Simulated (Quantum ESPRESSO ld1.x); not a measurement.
Q: The mean radii <r> (bohr) of the occupied orbitals of an atom or ion are listed with their occupations. Calculated with ld1.x of Quantum ESPRESSO 7.5: Dirac Kohn-Sham, LDA (Slater exchange, VWN5 correlation), spin-unpolarised, spherical densities, point nucleus.

orbital  occ.      <r>
1s1/2       2  0.01480
2s1/2       2  0.06148
2p1/2       2  0.05012
2p3/2       4  0.05968
3s1/2       2   0.1599
3p1/2       2   0.1507
3p3/2       4   0.1680
3d3/2       4   0.1453
3d5/2       6   0.1505
4s1/2       2   0.3501
4p1/2       2   0.3496
4p3/2       4   0.3853
4d3/2       4   0.3852
4d5/2       6   0.3962
4f5/2       6   0.3945
4f7/2       8   0.4002
5s1/2       2   0.7500
5p1/2       2   0.7886
5p3/2       4   0.8721
5d3/2       4    1.017
5d5/2       6    1.050
6s1/2       2    1.762
6p1/2       2    2.052
6p3/2       4    2.356
7s1/2       1    5.393

Name the element and its charge. Open shells, if any, are shared by 2j + 1.

A: Z = 87, francium, charge 0: Fr in [Rn] 7s1. The 1s radius gives Z: for a bare nucleus <r> = (2 gamma + 1)/(2Z) with gamma = sqrt(1 - (Z/c)^2), 0.01463 bohr for Z = 87, and screening makes it slightly larger (0.01480 here). The occupations add up to 87, and the charge is Z minus that.

The run behind this needed 2 s on one thread (processor not recorded).
